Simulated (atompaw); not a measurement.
**Cutoff test, californium, PAW (atompaw)**

* Element: californium
* Generator: atompaw 4.2.0.5
* Type: PAW
* Functional: PBE
* Relativity: scalar-relativistic
* Frozen core: [Xe] 4f14 5d10
* Valence charge: 20
* Reference configuration: 5f9.5 6s2 6p6 6d0.5 7s2 7p0
* Partial waves: 6s (bound): rc 1.40 bohr; 7s (bound): rc 2.00 bohr; 6p (bound): rc 2.35 bohr; 7p (bound, empty): rc 3.00 bohr; 6d (bound): rc 3.00 bohr; 6d channel at 4.65 Ry: rc 3.00 bohr; 5f (bound): rc 1.35 bohr; 5f channel at 0.95 Ry: rc 1.35 bohr
* Local potential: bessel scheme, radius 2.95 bohr
* Core correction: smooth core density matched at 1.85 bohr
* Augmentation charge: sinc compensation charge, radius 2.70 bohr; PAW radius 3.00 bohr; waves and projectors: custom rrkj gramschmidtortho

The pseudo-atom Hamiltonian at the reference potential is diagonalised in spherical Bessel functions j_l(qr) that vanish at 20 bohr, with q² up to the cutoff. All-electron valence levels (Ry): 6s -4.2837, 7s -0.3225, 6p -1.8892, 7p -0.0753, 6d -0.0969, 5f -0.4579.

Q: How do the lowest levels (Ry) of each channel move with the cutoff, and are there ghosts?

A:

| cutoff (Ry) | s #1 | s #2 | s #3 | p #1 | p #2 | d #1 | f #1 | f #2 | Σ f·Δε (mRy) |
| --- | --- | --- | --- | --- | --- | --- | --- | --- | --- |
| 8 | -4.2661 | -0.2900 | -0.0003 | -1.8594 | -0.0527 | -0.0921 | 0.0937 | 0.2066 | 5521.8 |
| 12 | -4.2772 | -0.3117 | -0.0033 | -1.8842 | -0.0692 | -0.0968 | 0.0936 | 0.2064 | 5305.1 |
| 21 | -4.2815 | -0.3220 | -0.0047 | -1.8889 | -0.0751 | -0.0969 | 0.0936 | 0.2060 | 5247.3 |
| 30 | -4.2818 | -0.3225 | -0.0048 | -1.8892 | -0.0752 | -0.0969 | 0.0935 | 0.2044 | 5243.3 |
| 45 | -4.2832 | -0.3225 | -0.0048 | -1.8892 | -0.0752 | -0.0969 | -0.2114 | 0.0939 | 2343.1 |
| 55 | -4.2832 | -0.3225 | -0.0048 | -1.8892 | -0.0752 | -0.0969 | -0.3875 | 0.0938 | 670.2 |
| 70 | -4.2835 | -0.3225 | -0.0048 | -1.8892 | -0.0752 | -0.0969 | -0.4532 | 0.0938 | 45.9 |
| 100 | -4.2835 | -0.3225 | -0.0048 | -1.8892 | -0.0752 | -0.0969 | -0.4569 | 0.0938 | 10.7 |
| 120 | -4.2836 | -0.3225 | -0.0048 | -1.8892 | -0.0752 | -0.0969 | -0.4577 | 0.0938 | 2.5 |
| 180 | -4.2836 | -0.3225 | -0.0048 | -1.8892 | -0.0752 | -0.0969 | -0.4579 | 0.0938 | 0.6 |
| 230 | -4.2836 | -0.3225 | -0.0048 | -1.8892 | -0.0752 | -0.0969 | -0.4580 | 0.0938 | 0.3 |
| 400 | -4.2836 | -0.3225 | -0.0048 | -1.8892 | -0.0752 | -0.0969 | -0.4580 | 0.0938 | 0.0 |

Result: no extra level below or beside the all-electron valence levels (s, p, d, f tested); 10 mRy is reached at 110 Ry and 1 mRy at 180 Ry.

The atompaw run behind this needed 9.9 s (wall time) on one thread (processor not recorded).
